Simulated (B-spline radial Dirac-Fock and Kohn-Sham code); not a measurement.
## X-ray scattering factor of Te²⁻

System: the Te²⁻ ion, [Kr] 4d10 5s2 5p6, inside a Watson sphere of charge +2 and radius 1.878 Å (a model of the Madelung potential; inside it an electron's potential energy is lowered by 15.3 eV).

Level of theory: Dirac-Fock orbitals of the configuration average with a finite nucleus; a radial B-spline solver. f₀ is the Fourier transform of the spherical electron density, S the Waller-Hartree incoherent function, and s = sin θ/λ. The electron scattering factor follows from the Mott-Bethe formula f_e = 0.023934 Å⁻¹·(Z − f₀)/s².

```
s (Å⁻¹)      f₀       S  f_e (Å)
      0  54.000   0.000        –
   0.05  52.475   1.720   -4.551
    0.1  48.883   4.961    7.459
   0.15  44.926   8.014    7.525
    0.2  41.476  10.792    6.297
   0.25  38.575  13.177    5.141
    0.3  36.020  15.150    4.250
   0.35  33.660  16.854    3.583
    0.4  31.446  18.414    3.075
   0.45  29.383  19.892    2.673
    0.5  27.487  21.312    2.347
    0.6  24.247  24.004    1.845
    0.7  21.725  26.501    1.479
    0.8  19.792  28.760    1.204
    0.9  18.270  30.740    0.997
      1  16.996  32.438    0.838
    1.1  15.852  33.890    0.715
    1.2  14.771  35.148    0.619
    1.4  12.712  37.269    0.480
    1.6  10.825  39.052    0.385
    1.8   9.214  40.599    0.316
      2   7.932  41.953    0.264
    2.5   5.982  44.650    0.176
      3   5.038  46.624    0.125
    3.5   4.387  48.111    0.093
      4   3.787  49.251    0.072
      5   2.721  50.791    0.047
      6   1.986  51.688    0.033
```

f₀ starts at the number of electrons, 54, and has fallen to half at s ≈ 0.52 Å⁻¹. The sum of ⟨r²⟩ over the electrons is 88.34 bohr². For an ion f_e diverges as s goes to zero, because of the net charge.

Values without a named source are computed, but for edge energies of neutral atoms, which are taken from tables.
